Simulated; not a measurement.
Species: AlOH$_{3}$, charge 0, singlet. AlOH3 (SMILES [OH][AlH2]).
wB97X-D3(BJ)/def2-SVP geometry:
```xyz
5

O      0.8574    -0.5178    -0.4640
Al    -0.4819     0.2941     0.2108
H      1.5475    -0.9861     0.0098
H     -1.4561     0.9823    -0.8216
H     -0.6848     0.3223     1.7832
```
Charge 0, spin multiplicity 1.

Hartree-Fock and CCSD(T) correlation energies in hartree. Open shells are spin-unrestricted; no spin-orbit coupling. Cores are frozen in correlated methods. No relativity.

```csv
basis,X,E(HF),"E(corr, CCSD(T))"
cc-pV(T+d)Z,3,-318.61307,-0.36005
cc-pV(Q+d)Z,4,-318.62309,-0.38390
cc-pV(5+d)Z,5,-318.62527,withheld
```

Task: Fit E(corr) = E∞ + A/X³ to X = 3 and 4, predict X = 5, and compare with the run.

Result: A = (-0.36005 - (-0.38390))/(1/27 - 1/64) = 1.1139; E∞ = -0.38390 - A/64 = -0.40130; at X = 5, E∞ + A/125 = -0.39239. The run gave -0.39210, 0.29 mEh above the prediction. The same form on X = 4 and 5 gives E∞ = -0.40070, 0.60 mEh above the first estimate.
